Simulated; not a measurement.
`N[SiH](O)O`. Total charge 0; spin multiplicity 1.

```xyz
9

N     0.604    0.264    1.072
Si    0.152   -0.167   -0.525
O    -0.556    1.149   -1.198
O    -0.782   -1.510   -0.415
H     0.942   -0.445    1.702
H     1.074    1.140    1.237
H     1.215   -0.537   -1.477
H    -1.192    1.625   -0.661
H    -1.456   -1.518    0.266
```

Problem. What are the harmonic wavenumbers in cm⁻¹ at PBE0-D4/def2-TZVP (finite differences of forces, unscaled)? (An estimate is asked.)

Solution. Computed: 183, 253, 270, 366, 376, 392, 464, 761, 779, 806, 817, 903, 904, 921, 986, 1584, 2274, 3599, 3691, 3916, 3918.

Problem. Is this a minimum?

Solution. Yes, all 21 modes are real.

Problem. Give the ideal-gas thermochemistry at 298.15 K and 1 bar (rigid rotor, harmonic oscillator; point group Cs, symmetry number 1).

Solution. Zero-point energy 168.5 kJ/mol; H(298) − E = 187.0 kJ/mol; entropy 313.6 J/(mol·K), of which translation 163.4, rotation 104.8, vibration 45.5; G(298) − E = 93.5 kJ/mol.

Problem. Rotational constants (cm⁻¹)?

Solution. 0.2314, 0.2123, 0.1288.

Wall-clock times of runs on this molecule (9 atoms): PBE0-D4/def2-TZVP relaxation, 19 s; PBE0-D4/def2-TZVP vibrational analysis, 1.7 min. They ran on 2 threads of AMD EPYC 7R13. The hosts were shared with other jobs. The program was a development build.
